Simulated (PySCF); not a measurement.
## Ac(87+): ionisation energy

Ac(87+) 1s2 (1S) → Ac(88+) 1s1 (2S), as a difference of total energies. Calculation: PySCF 2.14, in an even-tempered Gaussian basis (16 s from 310 bohr⁻², ratio 2.2; 7 p from 470 bohr⁻², ratio 2.4; 4 d from 1400 bohr⁻², ratio 2.4; 3 f from 2100 bohr⁻², ratio 2.4; 3 g from 3200 bohr⁻², ratio 2.4); the spin-free X2C one-electron Hamiltonian (Gaussian nucleus). Correlated levels: nothing frozen; virtual orbitals above 40 to 60 times the deepest correlated orbital energy dropped. The calculations carry no spin-orbit coupling.

```tsv
method	ionisation energy (eV)
UHF	120308.2
MP2 (all electrons)	120310.8
SCS-MP2 (all electrons)	120311.3
CCSD (all electrons)	120310.8
```

Question: How much does correlation contribute at MP2 (all electrons)?

Answer: 120310.8 − (120308.2) = 2.6 eV, measured against UHF.

For this ion Breit and QED terms and the two-electron picture change, all absent here, outweigh the differences among the correlated methods.

With two correlated electrons CCSD is exact in that space.

For comparison: 119945.7 ± 0.6 eV (theoretical estimate listed by NIST; NIST Atomic Spectra Database, ionization energies).
